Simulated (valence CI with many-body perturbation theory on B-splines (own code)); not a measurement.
# E1 transitions of At LXXI

Computed by configuration interaction combined with many-body perturbation theory (CI+MBPT): five valence electrons over a frozen Dirac-Fock core [Ne], a basis of 11 s, 11 p, 10 d, 8 f, 5 g, 2 h functions for each j, with the one-electron correlation potential Σ1, the two-electron term Σ2, the three-electron term Σ3, Breit, model QED; selected CI, second order for the rest, scaled by the run's own slope (own B-spline code, finite nucleus).

No measured spectrum was set against this ion. As an estimate, large intervals hold to a few tenths of a per cent, small ones and those within an open d or f shell to about a per cent. Among the levels kept, up to 3200 cm⁻¹ of a level comes from second order outside the variational space, and about a tenth of that is noise between levels of different J, which matters for small intervals.

Lines 51 to 100 of 573 in falling wavelength, among levels below 2224.2 eV, chosen from the strongest by gf and those to the six lowest levels. Wavelengths and rates use the calculated energies. Electric multipoles are in the length gauge, E1 and E2 with the static RPA response of the core. Weak lines are less certain than strong ones. Lines between different terms over intervals too small for the method are left out, as are lines whose strength nearly cancels. The highest levels of a list are the least certain.

Levels are named by their leading jj configuration (3d3/2^4 stands for four electrons in 3d with j = 3/2), which in mixed levels can hold well under half, so a name can repeat and another be missing. Letters in brackets count levels of one name in rising energy.

```csv
λ vac (Å),Upper,Lower,A (s⁻¹),S (a.u.) with core polarisation,S without
51.76,(3s 3p1/2 3p3/2^2 3d5/2) J=7/2 [b],(3s^2 3p3/2^2 3d5/2) J=7/2,2.69e+10,1.47e-02,1.49e-02
51.55,(3s 3p1/2^2 3d3/2^2) J=3/2,(3s 3p1/2^2 3p3/2 3d3/2) J=5/2 [b],5.46e+10,1.48e-02,1.50e-02
51.50,(3s 3p1/2^2 3d5/2^2) J=7/2,(3s^2 3p1/2 3d5/2^2) J=7/2,2.37e+10,1.28e-02,1.30e-02
51.42,(3p1/2^2 3p3/2^2 3d3/2) J=3/2,(3s 3p1/2 3p3/2^2 3d3/2) J=5/2 [c],3.37e+10,9.05e-03,9.18e-03
51.33,(3s 3p1/2^2 3p3/2 3d5/2) J=5/2 [b],(3s^2 3p1/2 3p3/2 3d5/2) J=5/2 [b],2.45e+10,9.81e-03,9.94e-03
50.97,(3s^2 3p1/2 3p3/2 3d3/2) J=1/2 [a],(3s^2 3p1/2 3p3/2^2) J=1/2,7.88e+09,1.03e-03,1.04e-03
50.96,(3s 3p1/2 3p3/2^3) J=3/2 [b],(3s^2 3p3/2^3) J=3/2,3.71e+10,9.69e-03,9.83e-03
50.74,(3s^2 3p1/2 3p3/2 3d3/2) J=3/2 [a],(3s^2 3p1/2 3p3/2^2) J=1/2,4.22e+09,1.09e-03,1.10e-03
50.49,(3s 3p1/2^2 3d3/2 3d5/2) J=5/2 [b],(3s^2 3p1/2 3d3/2 3d5/2) J=7/2 [a],2.85e+10,1.08e-02,1.10e-02
50.26,(3p1/2^2 3p3/2^2 3d3/2) J=5/2,(3s 3p1/2 3p3/2^2 3d3/2) J=7/2 [b],3.62e+10,1.36e-02,1.38e-02
49.89,(3s 3p1/2^2 3p3/2 3d3/2) J=5/2 [b],(3s^2 3p1/2 3p3/2 3d3/2) J=7/2,6.81e+10,2.50e-02,2.54e-02
49.76,(3s 3p1/2 3p3/2^2 3d5/2) J=7/2 [c],(3s^2 3p3/2^2 3d5/2) J=9/2,4.88e+10,2.37e-02,2.40e-02
49.64,(3s 3p1/2^2 3d3/2 3d5/2) J=3/2 [b],(3s^2 3p1/2 3d3/2 3d5/2) J=5/2 [a],3.71e+10,8.95e-03,9.07e-03
49.57,(3s 3p1/2 3p3/2^2 3d5/2) J=9/2 [c],(3s^2 3p3/2^2 3d5/2) J=9/2,4.16e+10,2.50e-02,2.53e-02
49.28,(3s 3p1/2^2 3p3/2 3d5/2) J=7/2 [b],(3s^2 3p1/2 3p3/2 3d5/2) J=9/2,5.73e+10,2.71e-02,2.75e-02
49.24,(3s 3p1/2^2 3p3/2^2) J=3/2,(3s^2 3p1/2 3p3/2^2) J=3/2,2.50e+10,5.89e-03,5.96e-03
49.15,(3p1/2^2 3p3/2^3) J=3/2,(3s 3p1/2 3p3/2^3) J=5/2,9.84e+10,2.31e-02,2.34e-02
49.01,(3s 3p1/2^2 3p3/2 3d3/2) J=3/2 [b],(3s^2 3p1/2 3p3/2 3d3/2) J=5/2 [a],3.75e+10,8.72e-03,8.84e-03
48.77,(3s 3p1/2 3p3/2^2 3d3/2) J=5/2 [e],(3s^2 3p3/2^2 3d3/2) J=7/2,5.74e+10,1.97e-02,2.00e-02
48.55,(3s 3p1/2 3p3/2^2 3d5/2) J=5/2 [c],(3s^2 3p3/2^2 3d5/2) J=7/2,3.17e+10,1.07e-02,1.09e-02
48.34,(3s 3p1/2 3p3/2 3d3/2^2) J=5/2 [a],(3s 3p1/2 3p3/2^2 3d3/2) J=7/2 [a],4.40e+10,1.47e-02,1.49e-02
48.29,(3s 3p1/2^2 3p3/2^2) J=1/2,(3s^2 3p1/2 3p3/2^2) J=3/2,5.02e+08,5.58e-05,5.64e-05
48.17,(3s^2 3p1/2 3p3/2 3d3/2) J=5/2 [a],(3s^2 3p1/2 3p3/2^2) J=5/2,1.11e+10,3.69e-03,3.73e-03
47.62,(3p1/2^2 3p3/2^2 3d3/2) J=7/2,(3s 3p1/2 3p3/2^2 3d3/2) J=9/2,1.07e+11,4.58e-02,4.64e-02
47.18,(3s 3p1/2^2 3d3/2^2) J=5/2,(3s 3p1/2^2 3p3/2 3d3/2) J=3/2 [b],2.90e+10,9.03e-03,9.15e-03
47.15,(3s^2 3p1/2 3p3/2 3d3/2) J=3/2 [a],(3s^2 3p1/2 3p3/2^2) J=5/2,3.42e+10,7.07e-03,7.16e-03
46.87,(3s 3p1/2^2 3p3/2 3d3/2) J=1/2 [b],(3s^2 3p1/2 3p3/2 3d3/2) J=3/2 [a],8.19e+10,8.32e-03,8.43e-03
46.51,(3s 3p1/2^2 3p3/2 3d5/2) J=7/2 [b],(3s^2 3p1/2 3p3/2 3d5/2) J=7/2 [a],2.76e+10,1.10e-02,1.11e-02
46.12,(3p1/2^2 3p3/2^2 3d3/2) J=1/2,(3p1/2^2 3p3/2^3) J=3/2,1.16e+11,1.12e-02,1.13e-02
45.77,(3s^2 3p1/2 3p3/2 3d3/2) J=5/2 [a],(3s^2 3p1/2 3p3/2^2) J=3/2,2.08e+08,5.92e-05,6.01e-05
45.63,(3s^2 3p1/2 3p3/2 3d3/2) J=7/2,(3s^2 3p1/2 3p3/2^2) J=5/2,2.90e+09,1.09e-03,1.10e-03
45.12,(3s^2 3p1/2^2 3d3/2) J=3/2,(3s^2 3p1/2^2 3p3/2) J=3/2,1.83e+10,3.32e-03,3.36e-03
45.03,(3s^2 3p1/2 3p3/2 3d3/2) J=1/2 [a],(3s^2 3p1/2 3p3/2^2) J=3/2,7.98e+09,7.19e-04,7.27e-04
44.85,(3s^2 3p1/2 3p3/2 3d3/2) J=3/2 [a],(3s^2 3p1/2 3p3/2^2) J=3/2,4.48e+08,7.98e-05,8.01e-05
43.86,(3p1/2^2 3p3/2^2 3d3/2) J=5/2,(3s 3p1/2 3p3/2^2 3d3/2) J=7/2 [a],3.82e+10,9.54e-03,9.68e-03
41.97,(3s^2 3p1/2 3d3/2 3d5/2) J=9/2,(3s^2 3p1/2 3p3/2 3d5/2) J=9/2,2.33e+10,8.50e-03,8.60e-03
40.76,(3s^2 3p1/2 3p3/2 3d3/2) J=1/2 [b],(3s^2 3p1/2 3p3/2^2) J=1/2,1.90e+09,1.27e-04,1.29e-04
40.41,(3s^2 3p1/2 3p3/2 3d3/2) J=3/2 [b],(3s^2 3p1/2 3p3/2^2) J=1/2,2.12e+09,2.77e-04,2.80e-04
40.20,(3s^2 3p1/2 3p3/2 3d3/2) J=5/2 [b],(3s^2 3p1/2 3p3/2^2) J=5/2,4.55e+09,8.76e-04,8.88e-04
38.90,(3s 3p1/2^2 3d3/2 3d5/2) J=9/2,(3s 3p1/2^2 3p3/2 3d5/2) J=9/2,2.90e+10,8.43e-03,8.53e-03
38.51,(3s^2 3p1/2 3p3/2 3d3/2) J=5/2 [b],(3s^2 3p1/2 3p3/2^2) J=3/2,5.61e+08,9.48e-05,9.56e-05
38.11,(3s^2 3p1/2 3p3/2 3d3/2) J=3/2 [b],(3s^2 3p1/2 3p3/2^2) J=5/2,4.72e+09,5.16e-04,5.25e-04
36.87,(3s^2 3p1/2 3p3/2 3d3/2) J=1/2 [b],(3s^2 3p1/2 3p3/2^2) J=3/2,1.29e+10,6.37e-04,6.44e-04
36.59,(3s^2 3p1/2 3p3/2 3d3/2) J=3/2 [b],(3s^2 3p1/2 3p3/2^2) J=3/2,4.21e+08,4.07e-05,4.17e-05
34.43,(3s 3p1/2^2 3d5/2^2) J=7/2,(3s^2 3p1/2 3d3/2 3d5/2) J=5/2 [b],4.16e+10,6.70e-03,6.77e-03
30.44,(3s 3p1/2^2 3d3/2 3d5/2) J=7/2 [b],(3s^2 3p1/2 3d3/2^2) J=5/2,1.11e+11,1.23e-02,1.25e-02
30.25,(3s^2 3p1/2 3p3/2 3d5/2) J=3/2 [a],(3s^2 3p1/2 3p3/2^2) J=1/2,3.96e+09,2.17e-04,2.19e-04
30.08,(3s^2 3p1/2 3p3/2 3d5/2) J=7/2 [a],(3s^2 3p1/2 3p3/2^2) J=5/2,2.01e+09,2.16e-04,2.18e-04
29.58,(3s^2 3p1/2 3p3/2^2) J=5/2,(3s^2 3p1/2^2 3d3/2) J=3/2,1.07e+09,8.16e-05,8.27e-05
29.57,(3s 3p1/2^2 3d5/2^2) J=5/2,(3s 3p1/2^2 3p3/2 3d5/2) J=3/2 [b],1.33e+11,1.02e-02,1.03e-02
```

The run behind this took 2.6 min (wall time) on one thread of Arm Neoverse V1. The host was shared, so the time is rough.
